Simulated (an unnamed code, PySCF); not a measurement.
Here is a job for the unnamed code.
Unnamed-code input:
```yaml
crystal:
  periodic: [false, false, false]
  atoms:
    - {symbol: C, position_ang: [2.01675886, 0.23151168, 1.38294083]}
    - {symbol: N, position_ang: [1.32234324, -0.02205322, 0.12666687]}
    - {symbol: C, position_ang: [2.23379594, -0.30239981, -0.97578143]}
    - {symbol: B, position_ang: [0.00000000, 0.00000000, -0.00000000]}
    - {symbol: N, position_ang: [-1.32234324, 0.02205322, -0.12666687]}
    - {symbol: C, position_ang: [-2.08024947, 1.21961586, -0.46748114]}
    - {symbol: C, position_ang: [-2.17030533, -1.14872773, 0.06032174]}
    - {symbol: H, position_ang: [2.68147743, 1.08821617, 1.26584784]}
    - {symbol: H, position_ang: [1.30842488, 0.43639747, 2.18144032]}
    - {symbol: H, position_ang: [2.61577666, -0.63962242, 1.65090944]}
    - {symbol: H, position_ang: [1.68350291, -0.48629500, -1.89484443]}
    - {symbol: H, position_ang: [2.90123465, 0.54761311, -1.12243654]}
    - {symbol: H, position_ang: [2.83553388, -1.18022548, -0.73737493]}
    - {symbol: H, position_ang: [-2.63374307, 1.05025871, -1.39185504]}
    - {symbol: H, position_ang: [-1.41814776, 2.07140480, -0.59936580]}
    - {symbol: H, position_ang: [-2.79208370, 1.43977688, 0.32896425]}
    - {symbol: H, position_ang: [-1.57378004, -2.02150728, 0.31276991]}
    - {symbol: H, position_ang: [-2.72492761, -1.34776757, -0.85743715]}
    - {symbol: H, position_ang: [-2.88326824, -0.95824940, 0.86338214]}
basis:
  gaussian:
    orbitals: STO-3G
hamiltonian:
  xc: r2scan
total_charge: 1
accuracy: high
```

Q: Write the same job for PySCF.

A: This is not unique; one that fits is 
```python
from pyscf import gto, scf, dft

mol = gto.Mole()
mol.atom = '''
    C     2.01675886    0.23151168    1.38294083
    N     1.32234324   -0.02205322    0.12666687
    C     2.23379594   -0.30239981   -0.97578143
    B     0.00000000    0.00000000   -0.00000000
    N    -1.32234324    0.02205322   -0.12666687
    C    -2.08024947    1.21961586   -0.46748114
    C    -2.17030533   -1.14872773    0.06032174
    H     2.68147743    1.08821617    1.26584784
    H     1.30842488    0.43639747    2.18144032
    H     2.61577666   -0.63962242    1.65090944
    H     1.68350291   -0.48629500   -1.89484443
    H     2.90123465    0.54761311   -1.12243654
    H     2.83553388   -1.18022548   -0.73737493
    H    -2.63374307    1.05025871   -1.39185504
    H    -1.41814776    2.07140480   -0.59936580
    H    -2.79208370    1.43977688    0.32896425
    H    -1.57378004   -2.02150728    0.31276991
    H    -2.72492761   -1.34776757   -0.85743715
    H    -2.88326824   -0.95824940    0.86338214
'''
mol.basis = 'sto-3g'
mol.charge = 1
mol.verbose = 4
mol.build()

mf = dft.RKS(mol)
mf.xc = 'r2scan'
mf.grids.atom_grid = (99, 590)
mf.grids.prune = None
mf.kernel()
```

Both were run: the unnamed code gave -290.084195 Eh and PySCF -290.084166 Eh, 0.029 mEh apart.
